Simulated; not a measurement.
Calculated with an electronic-structure code (gas phase, PBE0-D4/def2-TZVP geometries, no zero-point term in ΔE). CCSD(T)/CBS adds triple-zeta CCSD(T) − MP2 to the extrapolated MP2 energy (def2 sets, frozen cores). This one scheme is used for every species. DFT in def2-TZVPP. For Ge outer-core shells are correlated without core-valence functions, which leaves a few kJ/mol of doubt a bond. Scalar relativity is left out up to krypton. Each species was taken in one conformer, which may not be the lowest.

Reaction (ligand exchange at a Ge–C bond): `[CH3][Zn][CH2][CH2][GeH3]` + HCl → `[Cl][GeH3]` + `C[CH2][Zn][CH3]`

(1) Is it downhill or uphill in electronic energy at CCSD(T)/CBS, and by how much? (Best estimate.)

(2) What do these levels give: LDA (SPW92), revPBE-D4, PBE0-D4, r2SCANh-D4, r2SCAN0-D4, CAM-B3LYP-D4, PBE-QIDH, PBE0, r2SCANh, RPA@PBE/def2-TZVPP, CCSD/def2-SVP, HF/def2-QZVPP? (Estimate.)

Largest T1 diagnostic among the species: 0.013.

Answers

(1) Computed: Downhill: ΔE = -79.4 kJ/mol.

(2) The program gave: LDA (SPW92) -74.5, revPBE-D4 -83.0, PBE0-D4 -86.6, r2SCANh-D4 -89.2, r2SCAN0-D4 -90.0, CAM-B3LYP-D4 -90.0, PBE-QIDH -88.1, PBE0 -92.0, r2SCANh -91.2, RPA@PBE/def2-TZVPP -76.9, CCSD/def2-SVP -86.7, HF/def2-QZVPP -114.9 kJ/mol.

From BLYP to BHLYP (50 % exact exchange), in def2-TZVPP and without D4, ΔE moves by −3.7 kJ/mol. In def2-TZVPP, CCSD(T) changes the Hartree–Fock value by +34.4 kJ/mol (the triples alone add +3.6 kJ/mol) and MP2 changes it by +33.5 kJ/mol.

Wall-clock times of runs on species here (2 to 15 atoms): CCSD(T)/def2-SVP single point (2 runs), 0.1 to 0.7 s each on 2 threads; PBE0-D4/def2-TZVP vibrational analysis (4 runs), 1.5 s to 3.3 min each on 2 threads, plus one NVIDIA H100 GPU for 2 of the runs. The processor was AMD EPYC 7R13 (where recorded). Some hosts and some GPUs were shared with other jobs. The program was a development build.
